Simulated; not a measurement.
Reactions of AlH3O2S, SMILES `[OH][Al]([OH])[SH]`.

Program: an electronic-structure code. Geometries: PBE0-D4/def2-TZVP. ΔE: electronic, gas phase. CCSD(T)/CBS is the MP2 limit (def2-TZVPP, def2-QZVPP) plus CCSD(T) − MP2 in def2-TZVPP, frozen cores. Small cases extrapolate CCSD(T) itself. DFT in def2-TZVPP. Open shells (•) are unrestricted, without spin–orbit coupling. Spin–orbit coupling would lower the free atoms: a little for Al, O, S. Bonds to Br, Se are less sure, by a few kJ/mol each and by 10 to 20 or more in all where they break to atoms, as the def2 sets lack core-valence functions. Scalar relativity is left out up to krypton. One conformer a species, not always the lowest.

```json
{"reaction": "`[OH][Al]([OH])[SH]` + HBr → `[OH][Al]([OH])[Br]` + H₂S", "PBE0-D4 (eV)": "-0.52", "CCSD(T)/CBS(def2) (eV)": "-0.54"}
{"reaction": "`[OH][Al]([OH])[SH]` + HCl → `[OH][Al]([OH])[Cl]` + H₂S", "PBE0-D4 (eV)": "-0.51", "CCSD(T)/CBS(def2) (eV)": "-0.54"}
{"reaction": "`[OH][Al]([OH])[SH]` + HCl → `[OH][Al]([SH])[Cl]` + H₂O", "PBE0-D4 (eV)": "-0.38", "CCSD(T)/CBS(def2) (eV)": "-0.34"}
{"reaction": "`[OH][Al]([OH])[SH]` + H₂Se → `[OH][Al]([OH])[SeH]` + H₂S", "PBE0-D4 (eV)": "-0.06", "CCSD(T)/CBS(def2) (eV)": "-0.07"}
{"reaction": "`[OH][Al]([OH])[SH]` + H₂ → `[OH][AlH][SH]` + H₂O", "PBE0-D4 (eV)": "1.09", "CCSD(T)/CBS(def2) (eV)": "1.16"}
{"reaction": "`[OH][Al]([OH])[SH]` + H–F → `[OH][Al]([F])[SH]` + H₂O", "PBE0-D4 (eV)": "-0.50", "CCSD(T)/CBS(def2) (eV)": "-0.51"}
{"reaction": "`[OH][Al]([OH])[SH]` + H₂O → `[OH][Al]([OH])[OH]` + H₂S", "PBE0-D4 (eV)": "-0.19", "CCSD(T)/CBS(def2) (eV)": "-0.25"}
{"reaction": "`[OH][Al]([OH])[SH]` + CH₃OH → `C[O][Al]([OH])[SH]` + H₂O", "PBE0-D4 (eV)": "0.04", "CCSD(T)/CBS(def2) (eV)": "0.03"}
{"reaction": "`[OH][Al]([OH])[SH]` → Al• + 3 H• + 2 O• + S•", "PBE0-D4 (eV)": "26.08", "CCSD(T)/CBS(def2) (eV)": "26.76"}
{"reaction": "`[OH][Al]([OH])[SH]` + NH₃ → `[NH2][Al]([OH])[OH]` + H₂S", "PBE0-D4 (eV)": "0.30", "CCSD(T)/CBS(def2) (eV)": "0.25"}
```

Largest T1 diagnostic: 0.018, for Al•.

Extrapolated directly: `[OH][Al]([OH])[SH]` + HCl → `[OH][Al]([OH])[Cl]` + H₂S; `[OH][Al]([OH])[SH]` → Al• + 3 H• + 2 O• + S•.

Wall-clock times of runs on species here (2 to 10 atoms): PBE0-D4/def2-TZVPP single point (19 runs), 0.05 to 6.5 s each on 2 to 4 threads; CCSD(T)/def2-QZVPP single point (11 runs), 0.15 to 87 s each on 2 threads, plus one NVIDIA H100 GPU for 2 of the runs; PBE0-D4/def2-TZVP relaxation (19 runs), 0.15 to 41 s each on 2 to 4 threads; PBE0-D4/def2-TZVP vibrational analysis (18 runs), 0.15 s to 2.3 min each on 2 to 4 threads. They ran on various AMD EPYC, Arm Neoverse and Intel Xeon processors (where recorded). Some hosts and some GPUs were shared with other jobs. The program was a development build.
